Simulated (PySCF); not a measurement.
PySCF input for C3H7ClSi, SMILES C[SiH2]/C=C/Cl, PBE/def2-TZVP. Coordinates come from a r2SCAN-D4/def2-SVP optimisation. The structure was generated by enumeration; whether it is a known compound was not checked. The values are those of a single conformer.

```python
import numpy as np
from pyscf import gto, scf, dft, lo
from pyscf.data import radii
from pyscf.prop.polarizability import rks as pol

mol = gto.M(
    atom='''
    C    -2.86790296    0.40712412   -0.76528372
    Si   -1.41217685   -0.78075265   -0.78189037
    C    -0.07382497   -0.22638383    0.40343143
    C     1.15988448    0.08356250   -0.01499690
    Cl    2.43935849    0.61710996    1.03599287
    H    -3.30730386    0.47698648    0.24271639
    H    -3.65829582    0.06949091   -1.45461027
    H    -2.55436380    1.41790888   -1.07018457
    H    -0.80368445   -0.85625813   -2.14660800
    H    -1.88406618   -2.14749997   -0.39390814
    H    -0.28600289   -0.13747403    1.47769222
    H     1.48615912    0.03069663   -1.05941629
    ''',
    basis='def2-TZVP',
    charge=0,
    spin=0,
    max_memory=1600,
    verbose=4,
)
mf = dft.RKS(mol, xc='pbe').density_fit(auxbasis='def2-universal-jkfit')
mf.grids.level = 3
mf.conv_tol = 1e-10
mf.max_cycle = 100
mf.kernel()
mf.analyze()

# [left out here: the lines that compute and print the populations, bond orders and multipoles]
```

Log of the run:

```
[...]
MO #151 energy= 2.40145625013683   occ= 0
MO #152 energy= 2.45052328786071   occ= 0
MO #153 energy= 2.4930592476799    occ= 0
MO #154 energy= 2.500846416693     occ= 0
MO #155 energy= 2.53614681451734   occ= 0
MO #156 energy= 2.55810514417302   occ= 0
MO #157 energy= 2.62936613138535   occ= 0
MO #158 energy= 2.65896879499525   occ= 0
MO #159 energy= 2.71835026213648   occ= 0
MO #160 energy= 2.76966433503663   occ= 0
MO #161 energy= 2.7902346670545    occ= 0
MO #162 energy= 2.81402235924364   occ= 0
MO #163 energy= 2.83433477146988   occ= 0
MO #164 energy= 2.85462368048417   occ= 0
MO #165 energy= 2.86944273924271   occ= 0
MO #166 energy= 2.90076623199698   occ= 0
MO #167 energy= 3.01924000425342   occ= 0
MO #168 energy= 3.03943917405278   occ= 0
MO #169 energy= 3.05176784262916   occ= 0
MO #170 energy= 3.06595518063752   occ= 0
MO #171 energy= 3.11674520839337   occ= 0
MO #172 energy= 3.1286657584499    occ= 0
MO #173 energy= 3.16941607182955   occ= 0
MO #174 energy= 3.17905405757761   occ= 0
MO #175 energy= 3.22067590872851   occ= 0
MO #176 energy= 3.23293275897039   occ= 0
MO #177 energy= 3.24218456753621   occ= 0
MO #178 energy= 3.2636812471684    occ= 0
MO #179 energy= 3.313482289053     occ= 0
MO #180 energy= 3.3320939466175    occ= 0
MO #181 energy= 3.36977965944814   occ= 0
MO #182 energy= 3.40126677162239   occ= 0
MO #183 energy= 3.46237486799941   occ= 0
MO #184 energy= 3.48337065819264   occ= 0
MO #185 energy= 3.51021486021128   occ= 0
MO #186 energy= 3.54931953162664   occ= 0
MO #187 energy= 3.66842042936046   occ= 0
MO #188 energy= 3.70562548937656   occ= 0
MO #189 energy= 3.9001396977028    occ= 0
MO #190 energy= 4.03244109960795   occ= 0
MO #191 energy= 4.12681983255052   occ= 0
MO #192 energy= 4.13365439367143   occ= 0
MO #193 energy= 4.23391837681176   occ= 0
MO #194 energy= 4.24243611294057   occ= 0
MO #195 energy= 4.2667420929339    occ= 0
MO #196 energy= 4.42559424725703   occ= 0
MO #197 energy= 4.46452925983632   occ= 0
MO #198 energy= 4.58916429892658   occ= 0
MO #199 energy= 6.07877331413596   occ= 0
MO #200 energy= 6.2349915719483    occ= 0
MO #201 energy= 6.44933572608466   occ= 0
MO #202 energy= 10.5311361290095   occ= 0
MO #203 energy= 10.5740879859499   occ= 0
MO #204 energy= 11.0597832271177   occ= 0
MO #205 energy= 11.3478289749023   occ= 0
MO #206 energy= 21.6656526597443   occ= 0
MO #207 energy= 21.8889437643543   occ= 0
MO #208 energy= 22.2476620677138   occ= 0
MO #209 energy= 25.1877099161891   occ= 0
 ** Mulliken pop on meta-lowdin orthogonal AOs  **
 ** Mulliken pop  **
pop of  0 C 1s            1.99985
pop of  0 C 2s            1.08513
pop of  0 C 3s            0.00164
pop of  0 C 4s            0.00263
pop of  0 C 5s            0.00020
pop of  0 C 2px           1.18369
pop of  0 C 2py           1.16923
pop of  0 C 2pz           1.13845
pop of  0 C 3px           0.00144
pop of  0 C 3py           0.00139
pop of  0 C 3pz           0.00139
pop of  0 C 4px           0.00027
pop of  0 C 4py           0.00026
pop of  0 C 4pz           0.00027
pop of  0 C 3dxy          0.00111
pop of  0 C 3dyz          0.00044
pop of  0 C 3dz^2         0.00093
pop of  0 C 3dxz          0.00050
pop of  0 C 3dx2-y2       0.00013
pop of  0 C 4dxy          0.00010
pop of  0 C 4dyz          0.00013
pop of  0 C 4dz^2         0.00007
pop of  0 C 4dxz          0.00037
pop of  0 C 4dx2-y2       0.00042
pop of  0 C 4f-3          0.00048
pop of  0 C 4f-2          0.00022
pop of  0 C 4f-1          0.00002
pop of  0 C 4f+0          0.00041
pop of  0 C 4f+1          0.00073
pop of  0 C 4f+2          0.00005
pop of  0 C 4f+3          0.00030
pop of  1 Si 1s           1.99998
pop of  1 Si 2s           1.99956
pop of  1 Si 3s           1.05014
pop of  1 Si 4s           0.00314
pop of  1 Si 5s           0.00028
pop of  1 Si 2px          1.99979
pop of  1 Si 2py          1.99978
pop of  1 Si 2pz          1.99978
pop of  1 Si 3px          0.71084
pop of  1 Si 3py          0.79436
pop of  1 Si 3pz          0.78247
pop of  1 Si 4px          0.00646
pop of  1 Si 4py          0.00720
pop of  1 Si 4pz          0.00703
pop of  1 Si 5px          0.00104
pop of  1 Si 5py          0.00068
pop of  1 Si 5pz          0.00077
pop of  1 Si 6px          0.00013
pop of  1 Si 6py          0.00010
pop of  1 Si 6pz          0.00009
pop of  1 Si 3dxy         0.00706
pop of  1 Si 3dyz         0.00300
pop of  1 Si 3dz^2        0.00475
pop of  1 Si 3dxz         0.00588
pop of  1 Si 3dx2-y2      0.00488
pop of  1 Si 4dxy         0.00127
pop of  1 Si 4dyz         0.00054
pop of  1 Si 4dz^2        0.00214
pop of  1 Si 4dxz         0.00189
pop of  1 Si 4dx2-y2      0.00182
pop of  1 Si 4f-3         0.00042
pop of  1 Si 4f-2         0.00018
pop of  1 Si 4f-1         0.00015
pop of  1 Si 4f+0         0.00030
pop of  1 Si 4f+1         0.00070
pop of  1 Si 4f+2         0.00015
pop of  1 Si 4f+3         0.00041
pop of  2 C 1s            1.99985
pop of  2 C 2s            1.06773
pop of  2 C 3s            0.00284
pop of  2 C 4s            0.00156
pop of  2 C 5s            0.00016
pop of  2 C 2px           1.10271
pop of  2 C 2py           1.02803
pop of  2 C 2pz           1.14242
pop of  2 C 3px           0.00362
pop of  2 C 3py           0.00283
pop of  2 C 3pz           0.00269
pop of  2 C 4px           0.00126
pop of  2 C 4py           0.00041
pop of  2 C 4pz           0.00047
pop of  2 C 3dxy          0.00082
pop of  2 C 3dyz          0.00060
pop of  2 C 3dz^2         0.00078
pop of  2 C 3dxz          0.00120
pop of  2 C 3dx2-y2       0.00158
pop of  2 C 4dxy          0.00022
pop of  2 C 4dyz          0.00012
pop of  2 C 4dz^2         0.00039
pop of  2 C 4dxz          0.00040
pop of  2 C 4dx2-y2       0.00026
pop of  2 C 4f-3          0.00040
pop of  2 C 4f-2          0.00029
pop of  2 C 4f-1          0.00013
pop of  2 C 4f+0          0.00064
pop of  2 C 4f+1          0.00031
pop of  2 C 4f+2          0.00047
pop of  2 C 4f+3          0.00037
pop of  3 C 1s            1.99986
pop of  3 C 2s            1.03332
pop of  3 C 3s            0.00467
pop of  3 C 4s            0.00086
pop of  3 C 5s            0.00006
pop of  3 C 2px           0.98337
pop of  3 C 2py           1.01315
pop of  3 C 2pz           1.02929
pop of  3 C 3px           0.00526
pop of  3 C 3py           0.00168
pop of  3 C 3pz           0.00437
pop of  3 C 4px           0.00126
pop of  3 C 4py           0.00043
pop of  3 C 4pz           0.00050
pop of  3 C 3dxy          0.00191
pop of  3 C 3dyz          0.00099
pop of  3 C 3dz^2         0.00176
pop of  3 C 3dxz          0.00216
pop of  3 C 3dx2-y2       0.00243
pop of  3 C 4dxy          0.00012
pop of  3 C 4dyz          0.00005
pop of  3 C 4dz^2         0.00026
pop of  3 C 4dxz          0.00030
pop of  3 C 4dx2-y2       0.00009
pop of  3 C 4f-3          0.00058
pop of  3 C 4f-2          0.00039
pop of  3 C 4f-1          0.00014
pop of  3 C 4f+0          0.00064
pop of  3 C 4f+1          0.00043
pop of  3 C 4f+2          0.00066
pop of  3 C 4f+3          0.00055
pop of  4 Cl 1s           1.99999
pop of  4 Cl 2s           1.99963
pop of  4 Cl 3s           1.86630
pop of  4 Cl 4s           0.00327
pop of  4 Cl 5s           0.00022
pop of  4 Cl 2px          1.99988
pop of  4 Cl 2py          1.99989
pop of  4 Cl 2pz          1.99988
pop of  4 Cl 3px          1.58633
pop of  4 Cl 3py          1.84224
pop of  4 Cl 3pz          1.71362
pop of  4 Cl 4px          0.00376
pop of  4 Cl 4py          0.00164
pop of  4 Cl 4pz          0.00351
pop of  4 Cl 5px          0.00024
pop of  4 Cl 5py          0.00017
pop of  4 Cl 5pz          0.00020
pop of  4 Cl 6px          0.00010
pop of  4 Cl 6py          0.00004
pop of  4 Cl 6pz          0.00011
pop of  4 Cl 3dxy         0.00378
pop of  4 Cl 3dyz         0.00225
pop of  4 Cl 3dz^2        0.00155
pop of  4 Cl 3dxz         0.00564
pop of  4 Cl 3dx2-y2      0.00324
pop of  4 Cl 4dxy         0.00004
pop of  4 Cl 4dyz         0.00006
pop of  4 Cl 4dz^2        0.00025
pop of  4 Cl 4dxz         0.00007
pop of  4 Cl 4dx2-y2      0.00009
pop of  4 Cl 4f-3         0.00012
pop of  4 Cl 4f-2         0.00024
pop of  4 Cl 4f-1         0.00004
pop of  4 Cl 4f+0         0.00012
pop of  4 Cl 4f+1         0.00020
pop of  4 Cl 4f+2         0.00024
pop of  4 Cl 4f+3         0.00010
pop of  5 H 1s            0.86026
pop of  5 H 2s            0.00367
pop of  5 H 3s            0.00234
pop of  5 H 2px           0.00018
pop of  5 H 2py           0.00008
pop of  5 H 2pz           0.00041
pop of  6 H 1s            0.85721
pop of  6 H 2s            0.00365
pop of  6 H 3s            0.00234
pop of  6 H 2px           0.00034
pop of  6 H 2py           0.00012
pop of  6 H 2pz           0.00022
pop of  7 H 1s            0.85867
pop of  7 H 2s            0.00378
pop of  7 H 3s            0.00238
pop of  7 H 2px           0.00013
pop of  7 H 2py           0.00046
pop of  7 H 2pz           0.00006
pop of  8 H 1s            1.08917
pop of  8 H 2s            0.00255
pop of  8 H 3s            0.00053
pop of  8 H 2px           0.00050
pop of  8 H 2py           0.00003
pop of  8 H 2pz           0.00258
pop of  9 H 1s            1.08670
pop of  9 H 2s            0.00294
pop of  9 H 3s            0.00071
pop of  9 H 2px           0.00036
pop of  9 H 2py           0.00264
pop of  9 H 2pz           0.00031
pop of  10 H 1s           0.85478
pop of  10 H 2s           0.00497
pop of  10 H 3s           0.00272
pop of  10 H 2px          0.00009
pop of  10 H 2py          0.00018
pop of  10 H 2pz          0.00062
pop of  11 H 1s           0.85395
pop of  11 H 2s           0.00544
pop of  11 H 3s           0.00317
pop of  11 H 2px          0.00030
pop of  11 H 2py          0.00017
pop of  11 H 2pz          0.00070
 [note: PySCF takes these on meta-Lowdin orbitals]
 ** Mulliken atomic charges  **
charge of    0C =     -0.59227
charge of    1Si =      0.60085
charge of    2C =     -0.36557
charge of    3C =     -0.09154
charge of    4Cl =     -0.03905
charge of    5H =      0.13305
charge of    6H =      0.13612
charge of    7H =      0.13453
charge of    8H =     -0.09537
charge of    9H =     -0.09366
charge of   10H =      0.13664
charge of   11H =      0.13627
Dipole moment(X, Y, Z, Debye): -1.29850,  0.24366, -0.45248
Mulliken charges [-0.4648  0.2094 -0.2077 -0.0548 -0.0879  0.1338  0.1388  0.1382 -0.0354
 -0.0284  0.1189  0.1399] spin [0. 0. 0. 0. 0. 0. 0. 0. 0. 0. 0. 0.]
lowdin charges [-0.4639  0.2654 -0.308  -0.4815  0.3583  0.1326  0.1336  0.133  -0.0217
 -0.0231  0.1445  0.1307] spin [0. 0. 0. 0. 0. 0. 0. 0. 0. 0. 0. 0.]
meta_lowdin charges [-0.5923  0.6008 -0.3656 -0.0915 -0.039   0.1331  0.1361  0.1345 -0.0954
 -0.0937  0.1366  0.1363] spin [0. 0. 0. 0. 0. 0. 0. 0. 0. 0. 0. 0.]
IAO charges [-0.7275  0.7563 -0.4461 -0.1423 -0.0194  0.1613  0.1645  0.163  -0.1221
 -0.1206  0.1667  0.1662] spin [0. 0. 0. 0. 0. 0. 0. 0. 0. 0. 0. 0.]
bond order C1-Si2: Mayer 1.011, Wiberg (Lowdin) 1.242
bond order Si2-C3: Mayer 0.975, Wiberg (Lowdin) 1.118
bond order Si2-C4: Mayer 0.096, Wiberg (Lowdin) 0.276
bond order C3-C4: Mayer 1.888, Wiberg (Lowdin) 2.138
bond order C3-Cl5: Mayer 0.096, Wiberg (Lowdin) 0.240
bond order C4-Cl5: Mayer 1.101, Wiberg (Lowdin) 1.741
bond order C1-H6: Mayer 0.945, Wiberg (Lowdin) 0.900
bond order C1-H7: Mayer 0.945, Wiberg (Lowdin) 0.900
bond order C1-H8: Mayer 0.944, Wiberg (Lowdin) 0.901
bond order Si2-H9: Mayer 0.942, Wiberg (Lowdin) 0.905
bond order Si2-H10: Mayer 0.939, Wiberg (Lowdin) 0.906
bond order C3-H11: Mayer 0.916, Wiberg (Lowdin) 0.829
bond order C4-H11: Mayer 0.007, Wiberg (Lowdin) 0.121
bond order C3-H12: Mayer -0.002, Wiberg (Lowdin) 0.109
bond order C4-H12: Mayer 0.928, Wiberg (Lowdin) 0.866
dipole / D [-1.2985  0.2437 -0.4525] traceless quadrupole (Buckingham) / D A [[ 0.9401 -1.3787 -2.213 ]
 [-1.3787 -2.7495 -0.8428]
 [-2.213  -0.8428  1.8094]]
ESP charges [-0.5936  0.5203 -0.2688 -0.1623 -0.0657  0.1562  0.1566  0.1583 -0.1232
 -0.1315  0.1706  0.1831]
Isotropic polarizability 80.7689215119
Polarizability anisotropy 41.2823088615
 [note: both in bohr^3. PySCF takes this anisotropy from the diagonal elements only, so it depends on the input's axes; the off-diagonal elements (xy 10.1, xz 12.7, yz 5.0) make the true anisotropy larger]
```

The run converged.
